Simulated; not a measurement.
Harmonic frequencies (cm⁻¹) at PBE0-D4/def2-TZVP from the program: 64, 78, 259, 344, 360, 526, 576, 621, 648, 816, 987, 1253, 1388, 1949, 3890.

Each molecule was computed in one conformer, which needn't be the lowest.

Q: Which molecule is it?
A. `O[CH2][Al]([F])[Cl]`
B. `O[B](F)[AlH][F]`
C. `N=C1O[SiH]1N`
D. `F[Si]1(Cl)BN1`

A: B.

Wall-clock times of runs on species here: PBE0-D4/def2-TZVP vibrational analysis (4 runs), 39 s to 2.9 min each. They ran on 2 to 4 threads of AMD EPYC 9B45 or Arm Neoverse V1 (where recorded). Some shared hosts; development build.
